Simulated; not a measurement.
Kinetic energies: the exact non-interacting value of the Kohn-Sham orbitals and orbital-free approximations, in hartree. Species: Rf3+ [Rn] 5f14 7s1; Cs [Xe] 6s1. All-electron calculation, non-relativistic Kohn-Sham, exchange-only B88, spin-polarised, spherical densities, point nucleus. Program: a radial shooting solver on a logarithmic mesh with Libxc functionals. Every spin shell is full or empty, so the densities are truly spherical. Functionals are evaluated on that one density, not self-consistently.

| functional | Rf3+ | Cs |
|---|---|---|
| exact | 34335.4 | 7553.92 |
| Thomas-Fermi | 32883 | 7163.4 |
| TF + vW/9 | 34119 | 7501.5 |
| APBEK | 34355 | 7560.9 |
| Thakkar | 34047 | 7506.6 |
| LKT | 39289 | 8949.2 |
| PG1 | 38188 | 8647.8 |
| DePristo-Kress | 34269 | 7544.2 |
| Ernzerhof | 34182 | 7521.2 |

Of two timed runs behind this, the shorter took 0.34 s of wall time and the longer 0.49 s, on one thread (processor not recorded).
